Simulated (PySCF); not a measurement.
Start geometry of `C(#N)[C@@]1([C@H](C)[GeH2][CH2]1)S` from GFN2-xTB (Å):
```
atom  x, y, z in Å
C1    -1.5981   -0.5827    0.9554
C2    -0.5238    0.4587    0.6897
Ge3   -0.6982    1.3543   -1.0992
C4     0.6207   -0.1220   -1.3385
C5     0.8050   -0.1550    0.1884
S6     2.1258    1.0404    0.6804
C7     1.1481   -1.4368    0.7285
N8     1.4401   -2.4628    1.1441
H9    -1.7688   -1.2019    0.0740
H10   -2.5333   -0.0872    1.2114
H11   -1.3153   -1.2367    1.7801
H12   -0.3678    1.0628    1.5848
H13   -2.0169    1.2289   -1.8195
H14   -0.1553    2.7473   -1.2548
H15    1.5475    0.0194   -1.8909
H16    0.1580   -1.0479   -1.6846
H17    3.1252    0.4333    0.0409
```

What comes out of this run: PySCF 2.14.0, PBE0-D3(BJ)/def2-SVP geometry optimisation, gas phase?

```
atom  x, y, z in Å
C1    -1.883   -0.474    0.672
C2    -0.806    0.570    0.425
Ge3   -0.962    1.436   -1.366
C4     0.383    0.000   -1.606
C5     0.562   -0.025   -0.065
S6     1.828    1.193    0.472
C7     0.890   -1.338    0.484
N8     1.124   -2.395    0.896
H9    -2.057   -1.114   -0.208
H10   -2.837    0.014    0.918
H11   -1.614   -1.138    1.509
H12   -0.681    1.207    1.313
H13   -2.310    1.220   -2.080
H14   -0.482    2.884   -1.520
H15    1.306    0.145   -2.181
H16   -0.113   -0.919   -1.954
H17    2.844    0.683   -0.258
```

The energy falls by 0.096 eV over 6 energy and gradient evaluations, the largest force component goes from 0.0329 to 4.2e-04 Eh/bohr, and the atoms move by 0.050 Å rms after alignment. The bond that changes most is Ge3–H13 (ends: germanium bonded to 2 C and 2 H; Ge–H hydrogen), which lengthens by 0.032 Å. Bonds longer at the end by more than 0.005 Å: 13 of 17; shorter: 3. Among the angles that change most is Ge3–C4–H16, from 112.7° to 109.7°. Rotational constants go from 1793, 945.7, 758.2 to 1753, 948.4, 759.0 MHz. The orientation of the end geometry is arbitrary; only internal coordinates are fixed.

The run used 179 basis functions and 42 SCF cycles in all. Hardware: one thread of an Arm Neoverse V1, on a shared host. Cost: 86 s of wall time, 0.88 GiB resident at most.

PBE0-D3(BJ)/def2-SVP frequencies: not computed here. One conformer, not necessarily the lowest.
